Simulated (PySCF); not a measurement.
The PySCF input:
```python
from pyscf import gto, scf, mcscf, mrpt
import numpy

mol = gto.M(
    atom='''
C     1.279892    0.123522    0.009191
C     0.008252    0.474861    0.009243
H     1.580863   -0.911474   -0.009262
H     2.074598    0.849719    0.027481
H    -0.266597    1.522093    0.028072
C    -1.135740   -0.482434   -0.015379
H    -0.783764   -1.510907   -0.033434
H    -1.764433   -0.339590    0.863349
H    -1.755096   -0.305534   -0.894541
''',
    basis='6-31g*',
    charge=0,
    spin=0,
    verbose=4,
)

mf = scf.RHF(mol)
mf.kernel()
mc = mcscf.CASCI(mf, 4, 6)
mc.fix_spin_(ss=0.0)
mc.kernel()
occ = numpy.linalg.eigvalsh(mc.fcisolver.make_rdm1(mc.ci, mc.ncas, mc.nelecas))[::-1]
ss = mc.fcisolver.spin_square(mc.ci, mc.ncas, mc.nelecas)[0]
print('natural occupations', occ.round(4), ' <S^2>', round(ss, 4))
e2 = mrpt.NEVPT(mc).kernel()
print('E(NEVPT2) = %.10f' % (mc.e_tot + e2))
```

### Question
What does this run give for the nuclear repulsion energy, natural occupations of the active orbitals, SCF-reference Mulliken (on the basis functions themselves) charges in atom order?

### Answer

The nuclear repulsion energy is 71.2486 Eh and the natural occupations of the active orbitals is 2.00, 2.00, 1.95, 0.05. The SCF-reference Mulliken (on the basis functions themselves) charges in atom order is C1 -0.40, C2 -0.12, H3 0.17, H4 0.18, H5 0.18, C6 -0.52, H7 0.17, H8 0.17, H9 0.17.
